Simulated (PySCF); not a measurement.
AlF2H3OS, neutral, multiplicity 1. Atoms are numbered in the order given.

```xyz
8

Al     0.4993     0.3509    -0.2242
F      0.0670     1.7324     0.6096
F      1.9529    -0.3328     0.2147
O     -0.1006     0.1291    -1.8098
H      0.4109     0.2572    -2.6093
S     -1.2795    -1.0895     0.7392
H     -1.9331    -0.0121     1.2319
H     -1.8723    -1.0046    -0.4763
```

The structure is a stationary point at PBE0-D3(BJ)/def2-SVP. The structure was generated by enumeration; whether it is a known compound was not checked. The values are those of a single conformer.

Level of theory: PBE/def2-TZVP in PySCF.

Atomic charges (e):

```json
[
 {"atom": "Al1", "meta-Löwdin": "1.21", "IAO": "1.33"},
 {"atom": "F2", "meta-Löwdin": "-0.54", "IAO": "-0.58"},
 {"atom": "F3", "meta-Löwdin": "-0.53", "IAO": "-0.57"},
 {"atom": "O4", "meta-Löwdin": "-0.79", "IAO": "-0.84"},
 {"atom": "H5", "meta-Löwdin": "0.35", "IAO": "0.37"},
 {"atom": "S6", "meta-Löwdin": "-0.01", "IAO": "-0.01"},
 {"atom": "H7", "meta-Löwdin": "0.15", "IAO": "0.15"},
 {"atom": "H8", "meta-Löwdin": "0.16", "IAO": "0.16"}
]
```
